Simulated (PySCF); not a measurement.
Isomers of C7H9FOSi.

All values: PBE0/pcSseg-1 (PySCF) at GFN2-xTB geometries, gas phase, one conformer each.

Question: Rank by the highest IAO charge on any atom, lowest value first.
A. `[CH:1]#[C:2][Si@@:3]([F:4])([C:5]#[C:6][CH3:7])[O:8][CH2:9][CH3:10]` with C2–Si3–O8–C9 176°, Si3–O8–C9–C10 169°
B. `[F:1][CH2:2][c:3]1[cH:4][cH:5][cH:6][c:7]([O:8][SiH3:9])[cH:10]1` with F1–C2–C3–C4 -177°, C6–C7–O8–Si9 180°
C. `[CH2:1]=[C:2]1[C@@H:3]([C:4]#[C:5][CH3:6])[C@H:7]1[O:8][SiH2:9][F:10]` with C3–C7–O8–Si9 26°, C7–O8–Si9–F10 162°
D. `[CH3:1][O:2][Si@H:3]([F:4])[c:5]1[cH:6][cH:7][cH:8][cH:9][cH:10]1` with C1–O2–Si3–F4 -54°, O2–Si3–C5–C6 -13°
E. `[CH:1]#[C:2][C:3]1=[CH:4][O:5][CH2:6][CH2:7][C@H:8]([F:9])[SiH2:10]1` with C3–C4–O5–C6 4°, C4–O5–C6–C7 -69°, O5–C6–C7–C8 106°, C6–C7–C8–F9 74°

Answer: E (+0.746 e), B (+0.867 e), C (+1.284 e), D (+1.386 e), A (+1.522 e).

Question: Rank by LUMO energy, highest first.
A. `[CH:1]#[C:2][C:3]1=[CH:4][O:5][CH2:6][CH2:7][C@H:8]([F:9])[SiH2:10]1` with C3–C4–O5–C6 4°, C4–O5–C6–C7 -69°, O5–C6–C7–C8 106°, C6–C7–C8–F9 74°
B. `[CH:1]#[C:2][Si@@:3]([F:4])([C:5]#[C:6][CH3:7])[O:8][CH2:9][CH3:10]` with C2–Si3–O8–C9 176°, Si3–O8–C9–C10 169°
C. `[CH2:1]=[C:2]1[C@@H:3]([C:4]#[C:5][CH3:6])[C@H:7]1[O:8][SiH2:9][F:10]` with C3–C7–O8–Si9 26°, C7–O8–Si9–F10 162°

Answer: B (-0.40 eV), C (-0.56 eV), A (-0.74 eV).

Question: Rank by HOMO energy, lowest first.
A. `[CH:1]#[C:2][C:3]1=[CH:4][O:5][CH2:6][CH2:7][C@H:8]([F:9])[SiH2:10]1` with C3–C4–O5–C6 4°, C4–O5–C6–C7 -69°, O5–C6–C7–C8 106°, C6–C7–C8–F9 74°
B. `[CH2:1]=[C:2]1[C@@H:3]([C:4]#[C:5][CH3:6])[C@H:7]1[O:8][SiH2:9][F:10]` with C3–C7–O8–Si9 26°, C7–O8–Si9–F10 162°
C. `[CH3:1][O:2][Si@H:3]([F:4])[c:5]1[cH:6][cH:7][cH:8][cH:9][cH:10]1` with C1–O2–Si3–F4 -54°, O2–Si3–C5–C6 -13°
D. `[F:1][CH2:2][c:3]1[cH:4][cH:5][cH:6][c:7]([O:8][SiH3:9])[cH:10]1` with F1–C2–C3–C4 -177°, C6–C7–O8–Si9 180°
E. `[CH:1]#[C:2][Si@@:3]([F:4])([C:5]#[C:6][CH3:7])[O:8][CH2:9][CH3:10]` with C2–Si3–O8–C9 176°, Si3–O8–C9–C10 169°

Answer: E (-7.99 eV), C (-7.47 eV), B (-7.19 eV), D (-6.73 eV), A (-6.55 eV).

All values together:

```tsv
SMILES	μ (D)	HOMO (eV)	LUMO (eV)	lowest IAO charge (e)	highest IAO charge (e)	lowest Hirshfeld charge (e)	highest Hirshfeld charge (e)
C#CC1=COCC[C@H](F)[SiH2]1	1.45	-6.55	-0.74	-0.400 (C)	+0.746 (Si)	-0.132 (C)	+0.327 (Si)
CO[Si@H](F)c1ccccc1	1.34	-7.47	-0.73	-0.638 (O)	+1.386 (Si)	-0.218 (O)	+0.473 (Si)
C#C[Si@@](F)(C#CC)OCC	2.86	-7.99	-0.40	-0.632 (O)	+1.522 (Si)	-0.213 (O)	+0.513 (Si)
FCc1cccc(O[SiH3])c1	0.95	-6.73	-0.30	-0.584 (O)	+0.867 (Si)	-0.192 (O)	+0.393 (Si)
C=C1[C@@H](C#CC)[C@H]1O[SiH2]F	3.18	-7.19	-0.56	-0.611 (O)	+1.284 (Si)	-0.215 (F)	+0.449 (Si)
```

Conformers: `[CH:1]#[C:2][C:3]1=[CH:4][O:5][CH2:6][CH2:7][C@H:8]([F:9])[SiH2:10]1` with C3–C4–O5–C6 4°, C4–O5–C6–C7 -69°, O5–C6–C7–C8 106°, C6–C7–C8–F9 74°; `[CH3:1][O:2][Si@H:3]([F:4])[c:5]1[cH:6][cH:7][cH:8][cH:9][cH:10]1` with C1–O2–Si3–F4 -54°, O2–Si3–C5–C6 -13°; `[CH:1]#[C:2][Si@@:3]([F:4])([C:5]#[C:6][CH3:7])[O:8][CH2:9][CH3:10]` with C2–Si3–O8–C9 176°, Si3–O8–C9–C10 169°; `[F:1][CH2:2][c:3]1[cH:4][cH:5][cH:6][c:7]([O:8][SiH3:9])[cH:10]1` with F1–C2–C3–C4 -177°, C6–C7–O8–Si9 180°; `[CH2:1]=[C:2]1[C@@H:3]([C:4]#[C:5][CH3:6])[C@H:7]1[O:8][SiH2:9][F:10]` with C3–C7–O8–Si9 26°, C7–O8–Si9–F10 162°.

Timing: 5 timed runs behind this (PBE0/pcSseg-1 NMR shielding; inputs of 19 atoms) took 43 to 98 s of wall time each (median 83 s), on one thread of various Arm Neoverse processors. The hosts were shared with other jobs.
